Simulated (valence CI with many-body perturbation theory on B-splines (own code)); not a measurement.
# Forbidden lines of Md⁶⁰⁺

Computed by relativistic CI+MBPT: five valence electrons over a frozen Dirac-Fock core [Kr], radial functions for each j: 7 s, 7 p, 8 d, 6 f, 4 g, 1 h, with the one-electron correlation potential Σ1, the two-electron term Σ2, the three-electron term Σ3, Breit, model QED; selected CI, second order for the rest (own B-spline code, finite nucleus).

No measured spectrum was set against this ion. As an estimate, large intervals hold to a few tenths of a per cent, small ones and those within an open d or f shell to about a per cent. The list stops below the first excitations out of the core. Only levels of the ground parity were solved; by the run's estimate the other parity begins above the list, which can be wrong where configurations are misplaced.

Lines 1 to 50 of 80 in falling wavelength, among levels below 214.89 eV, chosen from the decays that carry over 1 % of a level's rate. Wavelengths and rates use the calculated energies. Electric multipoles are in the length gauge, E1 and E2 with the static RPA response of the core. S is in atomic units (e²a₀⁴ for E2 and M2, e²a₀⁶ for E3), for M1 in squared Bohr magnetons. Weak lines are less certain than strong ones. Lines between different terms over intervals too small for the method are left out, as are lines whose strength nearly cancels. The highest levels of a list are the least certain.

Levels are named by their leading jj configuration (3d3/2^4 stands for four electrons in 3d with j = 3/2), which in mixed levels can hold well under half, so a name can repeat and another be missing. Letters in brackets count levels of one name in rising energy.

| λ vac (Å) | Upper | Lower | Type | A (s⁻¹) | S (a.u.) |
| --- | --- | --- | --- | --- | --- |
| 9137 | (4d3/2^3 4d5/2^2) J=11/2 | (4d3/2^3 4d5/2^2) J=7/2 [a] | E2 | 1.93e-07 | 1.31e-04 |
| 3943 | (4d3/2^3 4d5/2^2) J=9/2 | (4d3/2^3 4d5/2^2) J=11/2 | M1 | 1.08e+02 | 2.46e+00 |
| 2754 | (4d3/2^3 4d5/2^2) J=9/2 | (4d3/2^3 4d5/2^2) J=7/2 [a] | M1 | 3.67e+02 | 2.84e+00 |
| 1425 | (4d3/2^3 4d5/2^2) J=1/2 | (4d3/2^3 4d5/2^2) J=3/2 [a] | M1 | 5.48e+03 | 1.18e+00 |
| 907.3 | (4d3/2^3 4d5/2^2) J=5/2 [b] | (4d3/2^3 4d5/2^2) J=5/2 [a] | M1 | 6.97e+03 | 1.16e+00 |
| 631.1 | (4d3/2^3 4d5/2^2) J=3/2 [b] | (4d3/2^3 4d5/2^2) J=3/2 [a] | M1 | 5.72e+03 | 2.13e-01 |
| 170.1 | (4d3/2^2 4d5/2^3) J=1/2 [a] | (4d3/2^3 4d5/2^2) J=3/2 [b] | M1 | 9.84e+05 | 3.59e-01 |
| 167.4 | (4d3/2^2 4d5/2^3) J=3/2 [a] | (4d3/2^3 4d5/2^2) J=3/2 [b] | M1 | 4.57e+05 | 3.18e-01 |
| 166.4 | (4d3/2^2 4d5/2^3) J=5/2 [b] | (4d3/2^3 4d5/2^2) J=3/2 [b] | M1 | 4.59e+05 | 4.71e-01 |
| 154.4 | (4d3/2^2 4d5/2^3) J=3/2 [b] | (4d3/2^3 4d5/2^2) J=3/2 [b] | M1 | 4.92e+04 | 2.69e-02 |
| 154.3 | (4d3/2^2 4d5/2^3) J=5/2 [c] | (4d3/2^3 4d5/2^2) J=3/2 [b] | M1 | 2.44e+06 | 2.00e+00 |
| 151.5 | (4d3/2^2 4d5/2^3) J=9/2 [a] | (4d3/2^3 4d5/2^2) J=7/2 [b] | M1 | 8.69e+05 | 1.12e+00 |
| 150.3 | (4d3/2^2 4d5/2^3) J=7/2 [a] | (4d3/2^3 4d5/2^2) J=5/2 [b] | M1 | 1.59e+06 | 1.60e+00 |
| 150.1 | (4d3/2^2 4d5/2^3) J=5/2 [a] | (4d3/2^3 4d5/2^2) J=3/2 [a] | M1 | 5.07e+05 | 3.82e-01 |
| 148.1 | (4d3/2^2 4d5/2^3) J=5/2 [a] | (4d3/2^3 4d5/2^2) J=7/2 [a] | M1 | 1.03e+06 | 7.46e-01 |
| 147.9 | (4d3/2^2 4d5/2^3) J=1/2 [a] | (4d3/2^3 4d5/2^2) J=1/2 | M1 | 2.97e+06 | 7.13e-01 |
| 147.2 | (4d3/2^2 4d5/2^3) J=1/2 [b] | (4d3/2^3 4d5/2^2) J=3/2 [b] | M1 | 3.66e+05 | 8.66e-02 |
| 146.5 | (4d3/2^3 4d5/2^2) J=5/2 [a] | (4d3/2^4 4d5/2) J=5/2 | M1 | 9.17e+06 | 6.42e+00 |
| 146.1 | (4d3/2^2 4d5/2^3) J=7/2 [a] | (4d3/2^3 4d5/2^2) J=9/2 | M1 | 2.20e+06 | 2.03e+00 |
| 145.8 | (4d3/2^2 4d5/2^3) J=3/2 [a] | (4d3/2^3 4d5/2^2) J=1/2 | M1 | 8.74e+05 | 4.02e-01 |
| 144.8 | (4d3/2^2 4d5/2^3) J=11/2 | (4d3/2^3 4d5/2^2) J=9/2 | M1 | 9.60e+05 | 1.30e+00 |
| 144.1 | (4d3/2^2 4d5/2^3) J=5/2 [b] | (4d3/2^3 4d5/2^2) J=7/2 [b] | M1 | 9.22e+05 | 6.13e-01 |
| 143.2 | (4d3/2^2 4d5/2^3) J=9/2 [a] | (4d3/2^3 4d5/2^2) J=9/2 | M1 | 9.29e+04 | 1.01e-01 |
| 141.0 | (4d3/2^2 4d5/2^3) J=3/2 [a] | (4d3/2^3 4d5/2^2) J=5/2 [b] | M1 | 2.63e+06 | 1.09e+00 |
| 140.3 | (4d3/2^2 4d5/2^3) J=5/2 [b] | (4d3/2^3 4d5/2^2) J=5/2 [b] | M1 | 3.15e+06 | 1.93e+00 |
| 139.7 | (4d3/2^2 4d5/2^3) J=11/2 | (4d3/2^3 4d5/2^2) J=11/2 | M1 | 5.64e+06 | 6.84e+00 |
| 138.7 | (4d3/2^2 4d5/2^3) J=7/2 [a] | (4d3/2^3 4d5/2^2) J=7/2 [a] | M1 | 3.55e+06 | 2.81e+00 |
| 138.2 | (4d3/2^2 4d5/2^3) J=9/2 [a] | (4d3/2^3 4d5/2^2) J=11/2 | M1 | 2.19e+06 | 2.14e+00 |
| 138.2 | (4d3/2^2 4d5/2^3) J=9/2 [b] | (4d3/2^3 4d5/2^2) J=7/2 [b] | M1 | 9.24e+05 | 9.05e-01 |
| 137.0 | (4d3/2^2 4d5/2^3) J=5/2 [a] | (4d3/2^3 4d5/2^2) J=5/2 [a] | M1 | 1.51e+07 | 8.66e+00 |
| 136.3 | (4d3/2^2 4d5/2^3) J=7/2 [b] | (4d3/2^3 4d5/2^2) J=7/2 [b] | M1 | 1.07e+06 | 8.06e-01 |
| 136.2 | (4d3/2^2 4d5/2^3) J=9/2 [a] | (4d3/2^3 4d5/2^2) J=7/2 [a] | M1 | 3.45e+06 | 3.23e+00 |
| 135.9 | (4d3/2^2 4d5/2^3) J=3/2 [b] | (4d3/2^3 4d5/2^2) J=1/2 | M1 | 4.67e+05 | 1.74e-01 |
| 135.7 | (4d3/2^3 4d5/2^2) J=7/2 [a] | (4d3/2^4 4d5/2) J=5/2 | M1 | 4.01e+06 | 2.97e+00 |
| 134.9 | (4d3/2^2 4d5/2^3) J=5/2 [c] | (4d3/2^3 4d5/2^2) J=7/2 [b] | M1 | 3.28e+06 | 1.79e+00 |
| 134.3 | (4d3/2^2 4d5/2^3) J=13/2 | (4d3/2^3 4d5/2^2) J=11/2 | M1 | 1.28e+06 | 1.61e+00 |
| 134.0 | (4d3/2^3 4d5/2^2) J=3/2 [a] | (4d3/2^4 4d5/2) J=5/2 | M1 | 8.17e+06 | 2.91e+00 |
| 134.0 | (4d3/2^2 4d5/2^3) J=1/2 [a] | (4d3/2^3 4d5/2^2) J=3/2 [a] | M1 | 8.44e+06 | 1.50e+00 |
| 132.9 | (4d3/2^2 4d5/2^3) J=7/2 [b] | (4d3/2^3 4d5/2^2) J=5/2 [b] | M1 | 1.68e+05 | 1.17e-01 |
| 132.3 | (4d3/2^2 4d5/2^3) J=3/2 [a] | (4d3/2^3 4d5/2^2) J=3/2 [a] | M1 | 7.57e+06 | 2.60e+00 |
| 131.7 | (4d3/2^2 4d5/2^3) J=5/2 [b] | (4d3/2^3 4d5/2^2) J=3/2 [a] | M1 | 1.27e+06 | 6.45e-01 |
| 131.7 | (4d3/2^2 4d5/2^3) J=3/2 [b] | (4d3/2^3 4d5/2^2) J=5/2 [b] | M1 | 2.58e+06 | 8.72e-01 |
| 131.6 | (4d3/2^2 4d5/2^3) J=5/2 [c] | (4d3/2^3 4d5/2^2) J=5/2 [b] | M1 | 3.28e+05 | 1.66e-01 |
| 131.3 | (4d3/2^2 4d5/2^3) J=9/2 [b] | (4d3/2^3 4d5/2^2) J=9/2 | M1 | 5.45e+06 | 4.58e+00 |
| 130.3 | (4d3/2^2 4d5/2^3) J=1/2 [b] | (4d3/2^3 4d5/2^2) J=1/2 | M1 | 3.81e+06 | 6.25e-01 |
| 130.1 | (4d3/2^2 4d5/2^3) J=5/2 [b] | (4d3/2^3 4d5/2^2) J=7/2 [a] | M1 | 3.04e+06 | 1.49e+00 |
| 129.6 | (4d3/2^2 4d5/2^3) J=7/2 [b] | (4d3/2^3 4d5/2^2) J=9/2 | M1 | 1.73e+06 | 1.11e+00 |
| 129.3 | (4d3/2^3 4d5/2^2) J=9/2 | (4d3/2^4 4d5/2) J=5/2 | E2 | 5.66e+03 | 1.83e-03 |
| 128.9 | (4d3/2^2 4d5/2^3) J=7/2 [a] | (4d3/2^3 4d5/2^2) J=5/2 [a] | M1 | 2.44e+06 | 1.55e+00 |
| 128.8 | (4d3/2^2 4d5/2^3) J=7/2 [c] | (4d3/2^3 4d5/2^2) J=7/2 [b] | M1 | 2.07e+06 | 1.31e+00 |

The calculation behind this took 2.7 min (wall time) on one thread of Intel Xeon 6975P-C (Granite Rapids). The host was shared, so the time is rough.
